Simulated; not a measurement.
CH₃AsFNO, SMILES `N=C(F)O[AsH2]`, one more setting.

```yaml
crystal:
  periodic: [false, false, false]
  atoms:
    - {symbol: N, position_ang: [-0.280582, 0.695674, 1.234247]}
    - {symbol: C, position_ang: [0.476054, -0.226415, 0.846019]}
    - {symbol: F, position_ang: [1.199029, -1.006774, 1.645205]}
    - {symbol: O, position_ang: [0.666721, -0.567439, -0.401253]}
    - {symbol: As, position_ang: [-0.158453, 0.588318, -1.591546]}
    - {symbol: H, position_ang: [-0.280885, 0.806790, 2.240796]}
    - {symbol: H, position_ang: [0.046340, -0.440807, -2.703022]}
    - {symbol: H, position_ang: [-1.575925, 0.093654, -1.326349]}
basis:
  gaussian: {orbitals: aug-cc-pVDZ}
hamiltonian: {xc: {name: revPBE}, dispersion: d3bj}
```

```sh
$ dft run in.yaml --threads 4 --pin off --events-out ev --progress --plain --max-ram 10444MiB
```

Output, abridged:

```
Functional definition: revPBE
1439 factors; their error is unknown
mean field evaluation 1: about -68163.6535 eV, gradient 7.2e1 eV
mean field evaluation 2: about -68089.4176 eV, gradient 1.6e2 eV
mean field evaluation 4: about -68172.6998 eV, gradient 2.6e1 eV
mean field evaluation 8: about -68174.0098 eV, gradient 3.3e-1 eV
mean field evaluation 16: about -68173.9752 eV, gradient 2.4e-4 eV
mean field -68173.97518660 eV, -2505.3473781276 hartree, gradient 7.9e-5 eV, S^2 0.000000; 0 other end points of the search recorded, 0 dependent functions left out
reference -68173.97527885 eV, -2505.3473815176 hartree; 33, 33 occupied and 122, 122 virtual orbitals, 1439 factors
Total energy: -68174.38053894 eV, -2505.3622745510 hartree
```

Hardware: 4 threads of an AMD EPYC 7B13 on a shared host. Wall time 1.3 s, peak host memory 0.4 GiB.
